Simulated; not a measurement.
The gradient vanishes at this geometry of [YF2]+.

```xyz
3

Y      0.6086     0.0000     0.0000
F     -0.4616     0.0000     1.5781
F     -0.4616     0.0000    -1.5781
```
Charge +1, spin multiplicity 1.

Problem. Is this stationary point a minimum or a saddle point for PBE0-D3(BJ)/def2-TZVP with def2 ECPs, restricted as run? Give the evidence from the Hessian.

Solution. Minimum. Vibrational wavenumbers (cm⁻¹): 150, 682, 692. The finite-difference Hessian keeps the D3 coordination weights fixed.
